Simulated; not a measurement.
Isolated molecules relaxed with PBE0-D4/def2-TZVP; ΔE leaves out vibrations. CBS: MP2 limit from def2 TZ/QZ plus the TZ coupled-cluster correction, frozen cores. DFT in def2-TZVPP. B3LYP here is the variant with VWN-RPA as its local correlation; programs differ in this. Each species was taken in one conformer, which may not be the lowest.

Reaction (formal exchange of groups at the Si–C bond): `CC(C)([SiH3])S` + `BSC=O` → `O=CSB[SiH3]` + `CC(C)S`

```
             level  ΔE (kJ/mol)  difference from CCSD(T)/CBS
            PBE-D4         -6.3                        -10.7
         r2SCAN-D4         -1.8                         -6.2
           PBE0-D4         -4.1                         -8.5
          B3LYP-D4          1.0                         -3.4
           ωB97X-V          2.2                         -2.2
            B2PLYP          0.6                         -3.8
               PBE        -11.5                        -15.9
              PBE0         -8.5                        -12.9
             B3LYP         -7.3                        -11.7
     HF/def2-TZVPP         -2.3                         -6.7
    MP2/def2-TZVPP         13.9                          9.5
SCS-MP2/def2-TZVPP         10.5                          6.1
   CCSD/def2-TZVPP          2.7                         -1.7
CCSD(T)/def2-TZVPP          4.1                         -0.3
     HF/def2-QZVPP         -2.1                         -6.5
      HF/CBS(def2)         -2.1                         -6.5
       CCSD(T)/CBS          4.4                            0
```

Largest T1 diagnostic among the species: 0.018.

The D4 term adds +8.3 kJ/mol with B3LYP and +4.4 kJ/mol with PBE0; it sums over pairs of atoms, weighted by their polarisabilities, and B3LYP, whose exchange is more repulsive, gets the larger term. In def2-TZVPP, CCSD(T) changes the Hartree–Fock value by +6.4 kJ/mol (the triples alone add +1.4 kJ/mol) and MP2 changes it by +16.2 kJ/mol. From PBE to PBE0 (25 % exact exchange), in def2-TZVPP and without D4, ΔE moves by +3.0 kJ/mol.

CCSD(T)/CBS has its own doubt, a few kJ/mol and more with outer-core shells, so smaller differences from it don't rank the levels.

Wall times of runs on species here (7 to 15 atoms): PBE-D4/def2-TZVPP single point (4 runs), 1.3 to 4.4 s each on 2 to 4 threads, plus one NVIDIA H100 GPU for one of the runs; r2SCAN-D4/def2-TZVPP single point (4 runs), 2.1 to 4.5 s each on 2 to 4 threads, plus one NVIDIA H100 GPU for one of the runs; MP2/def2-QZVPP single point (4 runs), 6 to 14 s each on 2 to 4 threads, plus one NVIDIA H100 GPU for one of the runs; PBE0-D4/def2-TZVP vibrational analysis (2 runs), 78 to 93 s each on 2 to 4 threads. They ran on various AMD EPYC and Arm Neoverse processors (where recorded). Some hosts and some GPUs were shared, and the program was a development build.
